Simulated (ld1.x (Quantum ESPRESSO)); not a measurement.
**Building the TM semilocal potential for Ge (revPBE, scalar-relativistic).**

Input for ld1.x (Quantum ESPRESSO) 7.5:

```
&input
   title='Ge', zed=32., rel=1, dft='REVPBE', iswitch=3,
   config='[Ar] 3d10 4s2 4p2',
   nld=3, rlderiv=2.00, eminld=-4.0, emaxld=5.0, deld=0.02
 /
 &inputp
   pseudotype=1, tm=.true., lloc=2,
   nlcc=.false.,
   file_pseudopw='Ge.pp', file_wfcaegen='ae.wfc', file_wfcncgen='nc.wfc'
 /
3
4S  1  0   2.00   0.00  1.50  1.50  0.0
4P  2  1   2.00   0.00  1.85  1.85  0.0
3D  3  2  10.00   0.00  0.80  0.80  0.0
 &test
   configts(1)='3d10 4s2 4p2'
 /
```

Command:

```bash
ld1.x < Ge.in > Ge.out
```

Resulting log (shortened: banner, matrices, multipoles, cross overlaps and the repeated all-electron block are left out):

```
Program LD1 v.7.5
     --------------------------- All-electron run ----------------------------

     Ge
     scalar relativistic calculation

     atomic number is 32.00
     dft =REVPBE   lsd =0 sic =0 latt =0  beta=0.20 tr2=1.0E-14
     Exchange-correlation= REVPBE
                           (   1   4   4   4   0   0   0)
     mesh =1207 r(mesh) = 100.41023 a.u. xmin = -7.00 dx = 0.01250
     1 Ry =  13.60569312 eV, c = 137.03599908

     n l     nl                  e(Ry)          e(Ha)          e(eV)
     1 0     1S 1( 2.00)      -805.6864      -402.8432    -10961.9214
     2 0     2S 1( 2.00)      -100.8333       -50.4167     -1371.9075
     2 1     2P 1( 6.00)       -88.0953       -44.0477     -1198.5976
     3 0     3S 1( 2.00)       -12.3886        -6.1943      -168.5557
     3 1     3P 1( 6.00)        -8.4980        -4.2490      -115.6215
     3 2     3D 1(10.00)        -2.1506        -1.0753       -29.2604
     4 0     4S 1( 2.00)        -0.8575        -0.4288       -11.6671
     4 1     4P 1( 2.00)        -0.2830        -0.1415        -3.8510

     final scf error:  4.5E-15 reached in  35 iterations

     Etot =   -4197.991708 Ry,   -2098.995854 Ha,  -57116.586916 eV

     Ekin =    4274.039719 Ry,    2137.019859 Ha,   58151.272809 eV
     Encl =  -10117.043038 Ry,   -5058.521519 Ha, -137649.382885 eV
     Eh   =    1804.339858 Ry,     902.169929 Ha,   24549.294394 eV
     Exc  =    -159.328247 Ry,     -79.664124 Ha,   -2167.771235 eV

     normalization and overlap integrals

     s(1S/1S) =  1.000000  <r> =   0.0470  <r2> =    0.0030  r(max) =   0.0309
     s(2S/2S) =  1.000000  <r> =   0.2100  <r2> =    0.0520  r(max) =   0.1754
     s(2P/2P) =  1.000000  <r> =   0.1837  <r2> =    0.0414  r(max) =   0.1418
     s(3S/3S) =  1.000000  <r> =   0.6241  <r2> =    0.4493  r(max) =   0.5402
     s(3P/3P) =  1.000000  <r> =   0.6469  <r2> =    0.4927  r(max) =   0.5402
     s(3D/3D) =  1.000000  <r> =   0.7362  <r2> =    0.6962  r(max) =   0.5012
     s(4S/4S) =  1.000000  <r> =   2.1195  <r2> =    5.1976  r(max) =   1.7494
     s(4P/4P) =  1.000000  <r> =   2.9015  <r2> =   10.0932  r(max) =   2.2184

     ------------------------ End of All-electron run ------------------------

     --------------------- Generating NC pseudopotential ---------------------

      Generating local pot.: lloc=2, matching radius rcloc =   0.8000

      Wfc   4S  rcut= 1.506  Using Troullier-Martins method

      Wfc   4P  rcut= 1.839  Using Troullier-Martins method

     ------------------- End of pseudopotential generation -------------------

     Computing logarithmic derivative in   1.99478
     Computing logarithmic derivative in   1.99478
     Computing the partial wave expansion
     R is outside the sphere for l=    0 j= 0.00
     R is outside the sphere for l=    1 j= 0.00
       no projector for channel:   2

     ---------------------- Testing the pseudopotential ----------------------

     Ge
     scalar relativistic calculation

     atomic number is 32.00   valence charge is 14.00
     dft =REVPBE   lsd =0 sic =0 latt =0  beta=0.20 tr2=1.0E-14
     mesh =1207 r(mesh) = 100.41023 xmin = -7.00 dx = 0.01250

     n l     nl             e AE (Ry)        e PS (Ry)    De AE-PS (Ry)
     3 2     3D   1(10.00)       -2.15060       -2.15063        0.00003
     1 0     4S   1( 2.00)       -0.85751       -0.85752        0.00000
     2 1     4P   1( 2.00)       -0.28304       -0.28304       -0.00000

     eps = 8.1E-15  iter = 24

     Etot =   -4197.991708 Ry,   -2098.995854 Ha,  -57116.586916 eV
     Etotps =  -185.262263 Ry,     -92.631131 Ha,   -2520.621492 eV

     Ekin =     271.525498 Ry,     135.762749 Ha,    3694.292597 eV
     Encl =    -603.825752 Ry,    -301.912876 Ha,   -8215.467879 eV
     Ehrt =     168.326016 Ry,      84.163008 Ha,    2290.192114 eV
     Ecxc =     -23.204517 Ry,     -11.602259 Ha,    -315.713539 eV
     Epseu=       1.916493 Ry,       0.958246 Ha,      26.075215 eV

     ---------------------- End of pseudopotential test ----------------------
```

Generation and configuration tests took about 2.6 s on one core of a shared server CPU.
